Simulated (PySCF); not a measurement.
A GIAO shielding run with PySCF 2.14.0 with density-fitted response routines (density fitting, non-relativistic, gas phase) on `C(CCOC=C)C`, C6H12O:

```
{"job": {"kind": "nmr", "xc": "PBE0", "basis": "pcSseg-1"}, "charge": 0, "multiplicity": 1}
C      3.512799     0.087892    -0.180728
C      2.863443    -0.839086     0.506278
O      1.533190    -0.973667     0.700728
C      0.680606    -0.015200     0.105456
C     -0.757179    -0.371420     0.464086
C     -1.752815     0.614456    -0.139746
C     -3.189362     0.254326     0.217571
H      3.024530     0.893415    -0.698161
H      4.583967     0.057498    -0.241921
H      3.383263    -1.639293     1.017061
H      0.814644    -0.021552    -0.985393
H      0.929038     0.988672     0.477414
H     -0.966109    -1.380333     0.104349
H     -0.853016    -0.380007     1.551124
H     -1.530210     1.620554     0.222753
H     -1.640262     0.621156    -1.226135
H     -3.881816     0.968453    -0.221906
H     -3.437393    -0.737812    -0.152638
H     -3.327122     0.261198     1.296374
```

Hardware: 1 thread of an Arm Neoverse V1, shared host. The job also computes population analyses, field gradients.

(1) How large is the calculation?

(2) How long does it take?

## Answers

(1) 56 electrons, 179 basis functions and 923 auxiliary functions.

(2) 40 s of wall time, with 14 SCF cycles and 4 response iterations. Times on a shared host scatter by some tens of per cent.
